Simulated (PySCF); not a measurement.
**Structure elucidation problem**

The spectra below were simulated for a compound C$_{3}$H$_{10}$BN.

1H NMR (300 MHz, computed): δ 4.66 (br, 2H), 4.33 (br s, 1H), 3.23 (sept, J = 7.2 Hz, 1H), 1.15 (d, J = 7.2 Hz, 6H).

13C{1H} NMR (computed): δ 54.3 (CH), 27.9 (CH3).

No solvent, non-relativistic Hamiltonian, rapidly exchanging positions averaged, one conformer. J: B3LYP/pcJ-1 (spin–dipole term only in couplings to heteroatoms); structure optimised with PBE0-D3(BJ)/def2-SVP; shieldings: GIAO PBE0/pcSseg-1; PySCF 2.14.0 with density-fitted response routines.

δ = σ(ref) − σ, references computed at the same level: 1H and 13C vs TMS.

Task: Which of these isomers gave the spectra?
A. BNC(C)C
B. [BH3-][NH2+]CC=C
C. C=C[BH2-][NH2+]C

Result: A. 

- 2 carbon signals for 3 carbons: some carbons are equivalent by symmetry or fast rotation.
- Carbon types of the structure: 1 × CH, 2 × CH3, leaving 3 H on heteroatoms.
- δC 54.3: sp3 CH bonded to N; pulled downfield by the heteroatom.
- δC 27.9: methyl carbon; a saturated carbon with 1 carbon neighbour and no heteroatom attached.
- δH 4.66: hydrogen on a boron bonded to N.
- δH 4.33: hydrogen on a nitrogen bonded to C, B; labile proton, position sensitive to the medium.
- δH 3.23: hydrogen on an sp3 CH bonded to N; its carbon carries N, hence the downfield position.
- The protons at 3.23 and 1.15 share a coupling of 7.2 Hz (vicinal).

The others: [BH3-][NH2+]CC=C would give 3 carbon signals, not 2; C=C[BH2-][NH2+]C would give 3 carbon signals, not 2.

The OH or NH signal is concentration- and solvent-dependent in practice; the value given is the gas-phase one. Hydrogens on boron are broadened and split by 11B (spin 3/2, 80 %) and 10B (spin 3). Multiplet labels drop couplings under 1 Hz and merge nearly equal ones. Unscaled 3J(H,H) at this level run about 10 % above measured values. Shifts are as computed. Against solution values, carbons near 30 ppm lie about +2 ppm off and those near 130 ppm about +5 ppm. Of 1313 compounds with measured shifts, 239 miss one by over three times the rms of a fit or turn the order of signals round; such compounds aren't used in these exercises. Couplings to exchangeable protons are dropped.

Wall time of the runs with 15 atoms in the input: PBE0/pcSseg-1 NMR shielding (3 runs), 8.8 to 16 s each; B3LYP/pcJ-1 indirect spin-spin coupling, 42 s. They ran on one thread of Arm Neoverse V2. The times give a sense of scale, and aren't a controlled comparison. The hosts were shared with other jobs.
